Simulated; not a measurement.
Species: Bk-. Configuration: [Rn] 5f10 7s2. Calculated with a radial shooting solver on a logarithmic mesh with Libxc functionals: scalar-relativistic Kohn-Sham, PBE, spin-unpolarised, spherical densities, finite nucleus; Fermi nuclear charge, rms radius 5.82 fm (estimated from 0.836 A^(1/3) + 0.57 fm); hard spherical wall at 2.5 bohr.

Local quantities along the radius. ELF = 1/(1 + alpha^2) is the electron localisation function; alpha = (tau - tau_W)/tau_unif compares the Pauli kinetic energy density with that of the uniform gas; r v_xc is r times the local exchange-correlation potential (hartree bohr); s = |grad rho|/(2 (3 pi^2)^(1/3) rho^(4/3)) is the reduced gradient; 4 pi r^2 rho is in e/bohr. tau is taken from the large components.

| r (bohr) | ELF | alpha | r v_xc | s | 4 pi r^2 rho |
|---|---|---|---|---|---|
| 0.001016 | 1.000 | 0.02039 | -0.1800 | 0.9367 | 29.87 |
| 0.001334 | 0.999 | 0.02397 | -0.2044 | 0.8344 | 41.29 |
| 0.001737 | 0.999 | 0.02903 | -0.2338 | 0.7608 | 55.42 |
| 0.00228 | 0.999 | 0.03699 | -0.2702 | 0.7086 | 73.13 |
| 0.002992 | 0.998 | 0.04991 | -0.3120 | 0.6786 | 93.26 |
| 0.003896 | 0.995 | 0.07143 | -0.3562 | 0.6696 | 113.2 |
| 0.005114 | 0.987 | 0.1125 | -0.4027 | 0.6806 | 130.9 |
| 0.006713 | 0.963 | 0.1959 | -0.4461 | 0.7100 | 141.4 |
| 0.008741 | 0.881 | 0.3683 | -0.4806 | 0.7454 | 141.5 |
| 0.01147 | 0.650 | 0.7338 | -0.5061 | 0.7494 | 132.9 |
| 0.01506 | 0.388 | 1.255 | -0.5252 | 0.6377 | 124.6 |
| 0.01961 | 0.351 | 1.361 | -0.5684 | 0.4176 | 130.7 |
| 0.02574 | 0.543 | 0.9173 | -0.6879 | 0.2850 | 157.7 |
| 0.03379 | 0.728 | 0.6107 | -0.8186 | 0.3243 | 188.1 |
| 0.04399 | 0.708 | 0.6426 | -0.8896 | 0.4313 | 190.1 |
| 0.05775 | 0.454 | 1.097 | -0.8938 | 0.4626 | 163.2 |
| 0.0758 | 0.372 | 1.299 | -0.9447 | 0.2641 | 156.3 |
| 0.0987 | 0.624 | 0.7764 | -1.152 | 0.2174 | 183.2 |
| 0.1295 | 0.674 | 0.6960 | -1.246 | 0.3799 | 175.9 |
| 0.1687 | 0.363 | 1.324 | -1.160 | 0.4118 | 127.9 |
| 0.2214 | 0.459 | 1.086 | -1.307 | 0.1576 | 126.6 |
| 0.2906 | 0.712 | 0.6361 | -1.520 | 0.2917 | 135.7 |
| 0.3784 | 0.527 | 0.9475 | -1.393 | 0.5219 | 87.25 |
| 0.4967 | 0.322 | 1.452 | -1.228 | 0.3767 | 50.57 |
| 0.652 | 0.591 | 0.8310 | -1.391 | 0.3032 | 45.48 |
| 0.849 | 0.531 | 0.9389 | -1.381 | 0.4138 | 34.74 |
| 1.114 | 0.478 | 1.044 | -1.338 | 0.4352 | 23.46 |
| 1.463 | 0.436 | 1.138 | -1.304 | 0.4509 | 15.82 |
| 1.905 | 0.579 | 0.8529 | -1.298 | 0.8457 | 9.275 |

On this mesh the ELF has minima near r = 0.017, 0.066, 0.19, 0.50, 1.5 bohr, which separate the shells, and maxima near 0.038 (0.75), 0.11 (0.70), 0.29 (0.71), 0.65 (0.59), 1.9 (0.58).

Cost: the calculation behind this took 0.21 s of wall time on one thread of Arm Neoverse N1. The host was shared, so the time is rough.
